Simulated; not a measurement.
Reactions of C2H6BNOS (`OBC=NCS`).

Program: an electronic-structure code. Geometries: PBE0-D4/def2-TZVP. ΔE: electronic, gas phase. CBS: MP2 limit from def2 TZ/QZ plus the TZ coupled-cluster correction, frozen cores. This one scheme is used for every species, atoms too. Double bonds are as drawn, so ΔE can hold a change between cis and trans. Open shells (•) are unrestricted, without spin–orbit coupling. Spin–orbit coupling would lower the free atoms: a little for B, C, O, S. One conformer a species, not always the lowest.

**Question.** Order these by ΔE at CCSD(T)/CBS, lowest first. (Estimate.)
A. `OB/C=N/CS` → B• + 2 C• + 6 H• + N• + O• + S•
B. `OB/C=N/CS` + `OBF` → `OBOBF` + `C=NCS`
C. `OB/C=N/CS` + NH₃ → `NCS` + `N=CBO`
D. `OB/C=N/CS` + H₂ → `C=NCS` + `BO`
E. `OB/C=N/CS` + `B1CS1` → `SCC1BS1` + `N=CBO`
F. `OB/C=N/CS` + `[SiH3]S` → `OBS[SiH3]` + `C=NCS`
G. `OB/C=N/CS` + `OCO` → `OBOCO` + `C=NCS`

**Answer.** G (-114.7 kJ/mol), B (-97.1 kJ/mol), F (-55.8 kJ/mol), E (-30.2 kJ/mol), D (-4.7 kJ/mol), C (+22.3 kJ/mol), A (+4647.6 kJ/mol).

Largest T1 diagnostic: 0.016, for `B1CS1`.

Wall times of runs on species here: PBE0-D4/def2-TZVP vibrational analysis (12 runs), 0.15 s to 2.5 min each. They ran on 2 to 4 threads of various AMD EPYC and Arm Neoverse processors (where recorded). Some shared hosts; development build.
